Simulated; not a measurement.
The numbers below are computed, except where a source is named.
Np4+, configuration [Rn] 5f3. Code: a radial shooting solver on a logarithmic mesh with Libxc functionals. Model: scalar-relativistic Kohn-Sham, B86b exchange with PBE correlation, spin-polarised, spherical densities, finite nucleus; open shells are filled with parallel spins first (spin-orbit coupling, left out, can overturn this in heavy ions); Fermi nuclear charge, rms radius 5.7436 fm.

Unscreened Slater integrals over Kohn-Sham orbitals (cm^-1). They are taken over the spin-up orbitals. Empty in this configuration: 6d.

\begin{tabular}{lr}
integral & value \\ \hline
F0(5f,5f) & 157100 \\
F2(5f,5f) & 78887 \\
F4(5f,5f) & 51577 \\
F6(5f,5f) & 37862 \\
F0(5f,6p) & 130010 \\
F2(5f,6p) & 59933 \\
G2(5f,6p) & 40677 \\
G4(5f,6p) & 30177 \\
F0(5f,6s) & 146410 \\
G3(5f,6s) & 48053 \\
F0(5f,5d) & 183400 \\
F2(5f,5d) & 86888 \\
F4(5f,5d) & 55807 \\
G1(5f,5d) & 102490 \\
G3(5f,5d) & 63323 \\
G5(5f,5d) & 45178 \\
F0(5f,6d) & 103270 \\
F2(5f,6d) & 38212 \\
F4(5f,6d) & 21273 \\
G1(5f,6d) & 21705 \\
G3(5f,6d) & 17073 \\
G5(5f,6d) & 13126 \\
F0(6p,6p) & 116940 \\
F2(6p,6p) & 64439 \\
F0(6p,6s) & 126430 \\
G1(6p,6s) & 79779 \\
F0(6p,5d) & 141610 \\
F2(6p,5d) & 48611 \\
G1(6p,5d) & 14503 \\
G3(6p,5d) & 13936 \\
F0(6p,6d) & 97374 \\
F2(6p,6d) & 48722 \\
G1(6p,6d) & 53935 \\
G3(6p,6d) & 34350 \\
F0(6s,6s) & 140100 \\
F0(6s,5d) & 164260 \\
G2(6s,5d) & 28809 \\
F0(6s,6d) & 101740 \\
G2(6s,6d) & 28105 \\
F0(5d,5d) & 229570 \\
F2(5d,5d) & 121830 \\
F4(5d,5d) & 83055 \\
F0(5d,6d) & 108820 \\
F2(5d,6d) & 26996 \\
F4(5d,6d) & 12085 \\
G0(5d,6d) & 5079.4 \\
G2(5d,6d) & 6692.1 \\
G4(5d,6d) & 5769.2 \\
F0(6d,6d) & 86395 \\
F2(6d,6d) & 47158 \\
F4(6d,6d) & 32081 \\
\end{tabular}

Derived for the open shells (J is the average intra-shell exchange parameter used in DFT+U). 5f: F4/F2 = 0.654, F6/F2 = 0.480, J = (286 F2 + 195 F4 + 250 F6)/6435 = 6540 cm^-1.

The calculation behind this needed 0.32 s of wall time on one thread (processor not recorded).
